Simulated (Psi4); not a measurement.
BCl₂ (SMILES Cl[B]Cl), doublet, at a GFN2-xTB geometry.

Input for Psi4:
```
memory 2 GB

molecule {
0 2
  B    -0.01065557    0.71135712   -0.06266828
  Cl    1.48570467   -0.08446017   -0.01439496
  Cl   -1.48257068   -0.12476251    0.03282680
}

set basis aug-cc-pvdz
set reference uhf
set freeze_core true

energy('mp3')
print_variables()
```

What does this run give for the SCF-reference <S^2>, total energy, number of basis functions, MP2 correlation energy?


```json
{
  "SCF-reference <S^2>": "0.755",
  "total_energy": "-944.0927 Eh",
  "number_of_basis_functions": "77",
  "MP2 correlation energy": "-0.3506 Eh"
}
```

These values belong to the state on which the SCF converged, which isn't shown to be the lowest.
